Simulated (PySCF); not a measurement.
# Finite-field polarisability of P⁻ (phosphorus, charge -1)

[Ne] 3s2 3p4, high-spin 3P determinant. All numbers are calculated (PySCF 2.14, no relativity, point nucleus, in dyall-acv3z). Frozen: [Ne]. Energy changes in a uniform field (μhartree):

| axis | F (au) | HF | MP2 | CCSD | CCSD(T) |
| --- | --- | --- | --- | --- | --- |
| x | 0.0019 | -95.059 | -102.063 | -102.394 | -104.674 |
| x | 0.0038 | -380.504 | -408.596 | -409.958 | -419.109 |
| y | 0.0014 | -100.277 | -108.775 | -108.003 | -111.767 |
| y | 0.0028 | -403.020 | -434.418 | -432.999 | -447.709 |

By symmetry the remaining axis equals x.

(1) Derive α along x at CCSD(T) from the two fields.

(2) And the mean polarisability at each level?

The polarisability of an anion needs two sets of diffuse s and p functions; this basis lacks them, so these values show the method and not the converged property.

Results:

(1) With ΔE = −αF²/2 − γF⁴/24, α = −(16 ΔE(F) − ΔE(2F))/(6F²) = 57.97 bohr³.

(2) The components xx, yy, zz at CCSD(T) are 57.97, 114.0, 57.97, the third axis being equal by symmetry to one of the two computed. Means: HF 69.16, MP2 74.70, CCSD 74.51, CCSD(T) 76.65 bohr³.
